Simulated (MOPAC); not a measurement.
MOPAC input (PM3):

```
PM3 FORCE THERMO(298,298) PRECISE LET UHF MS=0.5 GEO-OK AUX(PRECISION=9) THREADS=1
F3Sn

Sn   -0.17089819 1   -0.25260028 1   -0.12929343 1
F    -1.06201657 1    1.42788755 1    0.00580827 1
F     0.47256516 1   -0.45416174 1    1.65445627 1
F     1.43021509 1    0.26900310 1   -1.02417596 1
```

Output:

```
 *******************************************************************************
 **                                                                           **
 **                              MOPAC v23.2.5                                **
 **                                                                           **
 *******************************************************************************
 ** MOPAC's Digital Object Identifier: https://doi.org/10.5281/zenodo.6511958 **
 **                                                                           **
 ** Please cite the open-source release paper for use of this MOPAC version:  **
 ** J. E. Moussa and J. J. P. Stewart (2026)                                  **
 ** MOPAC: An open-source semiempirical molecular orbital program             **
 ** J. Open Source Softw., 11(119), 8025, https://doi.org/10.21105/joss.08025 **
 *******************************************************************************

                              PM3 CALCULATION RESULTS

 *******************************************************************************
 *  PM3        - The PM3 Hamiltonian to be used
 *  GEO-OK     - OVERRIDE INTERATOMIC DISTANCE AND OTHER SAFETY CHECKS
 *  UHF        - UNRESTRICTED HARTREE-FOCK CALCULATION
 *  MS=        - IN MECI, MAGNETIC COMPONENT OF SPIN =  0.5
 *  LET        - OVERRIDE SOME SAFETY CHECKS
 *  PRECISE    - TIGHTER CRITERIA TO BE USED
 *  FORCE      - FORCE CALCULATION SPECIFIED
 *  AUX        - OUTPUT AUXILIARY INFORMATION
 *  THERMO     - THERMODYNAMIC QUANTITIES TO BE CALCULATED
 *******************************************************************************
PM3 FORCE THERMO(298,298) PRECISE LET UHF MS=0.5 GEO-OK AUX(PRECISION=9) THREADS=1
 F3Sn

   ATOM   CHEMICAL          X               Y               Z
  NUMBER   SYMBOL      (ANGSTROMS)     (ANGSTROMS)     (ANGSTROMS)

     1      Sn         -0.17089819  *  -0.25260028  *  -0.12929343  *
     2       F         -1.06201657  *   1.42788755  *   0.00580827  *
     3       F          0.47256516  *  -0.45416174  *   1.65445627  *
     4       F          1.43021509  *   0.26900310  *  -1.02417596  *

          CARTESIAN COORDINATES

    NO.       ATOM           X           Y           Z

     1        Sn         -0.1709     -0.2526     -0.1293
     2         F         -1.0620      1.4279      0.0058
     3         F          0.4726     -0.4542      1.6545
     4         F          1.4302      0.2690     -1.0242

  F: (PM3): J. J. P. STEWART, J. COMP. CHEM. 10, 209 (1989).
 Sn: (PM3): J. J. P. STEWART, J. COMP. CHEM. 12, 320-341 (1991).

           Empirical Formula: Sn F3  =     4 atoms

      MOLECULAR POINT GROUP   :   C3v

          UHF CALCULATION, NO. OF ALPHA ELECTRONS =   13
                           NO. OF BETA  ELECTRONS =   12

          HEAT OF FORMATION =    -161.010969 KCALS/MOLE

          CARTESIAN COORDINATE DERIVATIVES

   NUMBER  ATOM         X            Y            Z

     1      Sn      0.022692     0.013333     0.013010
     2       F     -0.005124    -0.007441    -0.009344
     3       F     -0.008514     0.004929    -0.009271
     4       F     -0.009054    -0.010821     0.005605

 DIPOLE           X         Y         Z       TOTAL
 POINT-CHG.    -2.235    -2.694    -3.391     4.873
 HYBRID         0.308     0.371     0.467     0.671
 SUM           -1.927    -2.323    -2.924     4.203

          GRADIENT NORM =   0.03800

          MOLECULAR WEIGHT =  175.69

          ROTATIONAL CONSTANTS IN CM(-1)

          A =    0.15148575   B =    0.15148512   C =    0.10299563

           PRINCIPAL MOMENTS OF INERTIA IN UNITS OF 10**(-40)*GRAM-CM**2

          A =      184.7880   B =      184.7888   C =      271.7858

          ORIENTATION OF MOLECULE IN FORCE CALCULATION

    NO.       ATOM         X         Y         Z

     1         Sn      -0.1301   -0.1568   -0.1974
     2          F       1.7768   -0.1568   -0.1974
     3          F      -0.4820    1.7174   -0.1974
     4          F      -0.4820   -0.5810    1.6281

    FIRST DERIVATIVES WILL BE USED IN THE CALCULATION OF SECOND DERIVATIVES

    FOR POINT-GROUP C3v  THERE ARE   6 UNIQUE SYMMETRY FUNCTIONS.


(To convert to Hartree/Bohr^2, multiply by (10^(-21) x N x a0^2)/(4.184 x 627.51) =  0.0642)

           FORCE MATRIX IN MILLIDYNES/ANGSTROM

                 Sn  1       F  2       F  3       F  4
 ------------------------------------------------------
    Sn    1  11.060151
     F    2   5.987934   6.045113
     F    3   5.987760   0.135426   6.045113
     F    4   5.987775   0.135434   0.135434   6.045113

          HEAT OF FORMATION =    -161.010969 KCALS/MOLE

          ZERO POINT ENERGY       4.053 KCAL/MOL

           NORMAL COORDINATE ANALYSIS (Total motion = 1 Angstrom)

   Root No.       1         2         3         4         5         6

                 1 E       1 E       1 A1      2 A1      2 E       2 E

                 149.4     149.4     163.7     779.8     796.3     796.3

           1   -0.0167    0.0553   -0.0517   -0.0314   -0.0854    0.0234
           2   -0.0435   -0.0325   -0.0623   -0.0378    0.0481    0.0675
           3    0.0456   -0.0107   -0.0785   -0.0476    0.0181   -0.0690
           4   -0.0167    0.0553   -0.0520    0.3105    0.4502   -0.1235
           5    0.3401   -0.0192    0.1811    0.0001    0.0000    0.0000
           6   -0.2010   -0.2136    0.2280    0.0001   -0.0000    0.0000
           7    0.3150   -0.1239    0.1876   -0.0572    0.0613    0.0603
           8    0.0188   -0.0661   -0.0176    0.3052   -0.3267   -0.3212
           9   -0.0848    0.2806    0.2280    0.0001    0.0000   -0.0000
          10   -0.1939   -0.2771    0.1876   -0.0572    0.0217   -0.0831
          11   -0.0873    0.2881    0.2260   -0.0689    0.0262   -0.1002
          12    0.0012   -0.0003    0.0344    0.2973   -0.1128    0.4311

           MASS-WEIGHTED COORDINATE ANALYSIS (NORMAL COORDINATES)

   Root No.       1         2         3         4         5         6

                 1 E       1 E       1 A1      2 A1      2 E       2 E

                 149.4     149.4     163.7     779.8     796.3     796.3

           1   -0.0722    0.2394   -0.2211   -0.1390   -0.3421    0.0941
           2   -0.1878   -0.1405   -0.2665   -0.1676    0.1927    0.2712
           3    0.1967   -0.0462   -0.3355   -0.2110    0.0723   -0.2774
           4   -0.0289    0.0958   -0.0889    0.5502    0.7218   -0.1986
           5    0.5877   -0.0332    0.3097    0.0002    0.0000    0.0000
           6   -0.3474   -0.3697    0.3899    0.0003   -0.0000    0.0000
           7    0.5444   -0.2145    0.3208   -0.1013    0.0984    0.0970
           8    0.0325   -0.1145   -0.0302    0.5408   -0.5237   -0.5167
           9   -0.1465    0.4857    0.3899    0.0003    0.0000   -0.0000
          10   -0.3350   -0.4797    0.3208   -0.1013    0.0348   -0.1337
          11   -0.1508    0.4987    0.3866   -0.1221    0.0420   -0.1611
          12    0.0021   -0.0005    0.0588    0.5268   -0.1808    0.6935

          DESCRIPTION OF VIBRATIONS

 VIBRATION          2    1E          ATOM PAIR     ENERGY CONTRIBUTION    RADIAL
 FREQUENCY           149.44         Sn1 -- F 4         +50.1% ( 81.7%)      0.1%
 TRANSITION DIPOLE   1.1454         Sn1 -- F 3         +32.2% ( 65.4%)      2.4%
 TRAVEL (Ang.)       0.2510         Sn1 -- F 2         +17.7% ( 48.6%)     15.1%
 REDUCED MASS        7.1644
 EFFECTIVE MASS     39.0879
 FORCE CONSTANT      0.0943

 VIBRATION          3    1A1         ATOM PAIR     ENERGY CONTRIBUTION    RADIAL
 FREQUENCY           163.75         Sn1 -- F 2         +33.3% ( 76.3%)      2.0%
 TRANSITION DIPOLE   2.3180         Sn1 -- F 3         +33.3% ( 76.3%)      2.0%
 TRAVEL (Ang.)       0.2015         Sn1 -- F 4         +33.3% ( 76.3%)      2.0%
 REDUCED MASS       10.1466
 EFFECTIVE MASS     55.2541
 FORCE CONSTANT      0.1603

 VIBRATION          4    2A1         ATOM PAIR     ENERGY CONTRIBUTION    RADIAL
 FREQUENCY           779.75         Sn1 -- F 2         +33.3% ( 57.7%)     86.7%
 TRANSITION DIPOLE   1.8490         Sn1 -- F 3         +33.3% ( 57.7%)     86.7%
 TRAVEL (Ang.)       0.1179         Sn1 -- F 4         +33.3% ( 57.7%)     86.7%
 REDUCED MASS        6.2248
 EFFECTIVE MASS     24.6361
 FORCE CONSTANT      2.2299

 VIBRATION          6    2E          ATOM PAIR     ENERGY CONTRIBUTION    RADIAL
 FREQUENCY           796.35         Sn1 -- F 4         +60.3% ( 80.0%)     96.5%
 TRANSITION DIPOLE   3.1806         Sn1 -- F 3         +32.9% ( 59.1%)     86.1%
 TRAVEL (Ang.)       0.0933         Sn1 -- F 2          +6.8% ( 26.8%)     36.3%
 REDUCED MASS        9.7276
 EFFECTIVE MASS     29.1836
 FORCE CONSTANT      3.6347

      SYMMETRY NUMBER FOR POINT-GROUP C3v =  3

          SYSTEM IS A GROUND STATE

 F3Sn

          MOLECULE IS NOT LINEAR

          THERE ARE  6 GENUINE VIBRATIONS IN THIS SYSTEM
          THIS THERMODYNAMICS CALCULATION IS LIMITED TO
          MOLECULES WHICH HAVE NO INTERNAL ROTATIONS

                    CALCULATED THERMODYNAMIC PROPERTIES
                                          *
   TEMP. (K)   PARTITION FUNCTION   H.O.F.    ENTHALPY  HEAT CAPACITY ENTROPY
                                   KCAL/MOL   CAL/MOLE    CAL/K/MOL  CAL/K/MOL

 298.00  VIB.     0.7405D+01                  1349.0935     7.6895     8.5059
         ROT.     0.3622D+05                   888.2803     2.9808    23.8415
         INT.     0.2683D+06                  2237.3738    10.6703    32.3474
         TRA.     0.2251D+28                  1480.4672     4.9680    41.3955
         TOT.                     -161.011    3717.8409    15.6383    73.7429

   *: NOTE: HEATS OF FORMATION ARE RELATIVE TO THE
            ELEMENTS IN THEIR STANDARD STATE AT 298K
              (=  Standard Enthalpy of Formation).

            Hvib:  Zero-point energy is not included.
                   frequencies of less than zero cm-1 are not included.
            Hrot = (3/2)RT
            Htra = (3/2)RT + pV = (5/2)RT

            Heat capacity is Cp, not Cv

          For more information, see: HTTP://OpenMOPAC.net/Manual/thermochemistry.html

           FORCE CONSTANT IN CARTESIAN COORDINATES (Millidynes/A)

    ATOM   CHEMICAL       X               Y               Z
   NUMBER   SYMBOL  FORCE CONSTANT  FORCE CONSTANT  FORCE CONSTANT

      1      Sn        6.593124        6.322009        5.812942
      2       F        6.043096        0.115482        0.110042
      3       F        0.321950        5.836628        0.110042
      4       F        0.321917        0.411198        5.535505

 **********************
 *                    *
 * JOB ENDED NORMALLY *
 *                    *
 **********************

 == MOPAC DONE ==
```
